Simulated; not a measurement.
Input (wB97X/def2-TZVPD):

Input:
```yaml
crystal:
  periodic: [false, false, false]
  atoms:
    - {symbol: Ta, position_ang: [0.00201461, 0.00147624, 0.02351490]}
    - {symbol: H, position_ang: [0.19356976, -1.58666482, -0.78495125]}
    - {symbol: H, position_ang: [-0.34063629, 1.47889920, -0.93163676]}
basis:
  gaussian:
    orbitals: def2-TZVPD
hamiltonian:
  xc: {name: wB97X}
total_charge: -1
magnetization: {spin_polarized: true, initial_magnetization: 4}
```

End of the output:

```
integrals: 0.03 GiB planned
486 factors; their error is unknown
integrals: 0.07 GiB planned
161 factors; integrals over basis functions are off by at most 3.0e-5 eV
mean field: 0.29 GiB planned
mean field evaluation 1: about -1578.7623 eV, gradient 8.5e0 eV
mean field evaluation 2: about -1579.3478 eV, gradient 6.5e0 eV
mean field evaluation 4: about -1579.6721 eV, gradient 7.6e-1 eV
mean field evaluation 8: about -1579.7561 eV, gradient 1.1e-1 eV
mean field evaluation 16: about -1579.7441 eV, gradient 1.0e-2 eV
mean field evaluation 32: about -1579.7441 eV, gradient 3.0e-5 eV
mean field -1579.74414149 eV, -58.0545264107 hartree, gradient 7.7e-6 eV, S^2 6.006776; 5 other end points of the search recorded, 0 dependent functions left out
reference -1579.74412686 eV, -58.0545258729 hartree; 10, 6 occupied and 51, 55 virtual orbitals, 486 factors
Total energy: -1579.74412686 eV, -58.0545258729 hartree
```

This state (charge -1, quintet) is run at the relaxed geometry of the species with charge 0 and multiplicity 4.
